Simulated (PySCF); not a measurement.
Al2(mu-Br)2(OH)4 (Al₂Br₂H₄O₄), SMILES [OH][Al]([OH])[Br].[OH][Al]([OH])[Br] (of the two monomers; the molecule is their bridged dimer), neutral, multiplicity 1.

Coordinates come from a ωB97X-D3(BJ)/def2-SVP optimisation. The isomer is the one that the SMILES or the coordinates give; other isomers of the formula were not compared. One conformer was computed; it need not be the lowest.

Vertical ionisation energy (IE) and electron affinity (EA) in eV. Rows of orbital energies are one-electron estimates. Where ΔSCF, EOM or ADC give a negative EA the extra electron is unbound and the value depends on the basis.

| level | IE | EA |
|---|---|---|
| −ε(HOMO), −ε(LUMO), r2SCAN/def2-SVP (PySCF) | 7.20 | 0.38 |
| −ε(HOMO), −ε(LUMO), PBE/def2-SVP (PySCF) | 6.73 | 0.88 |
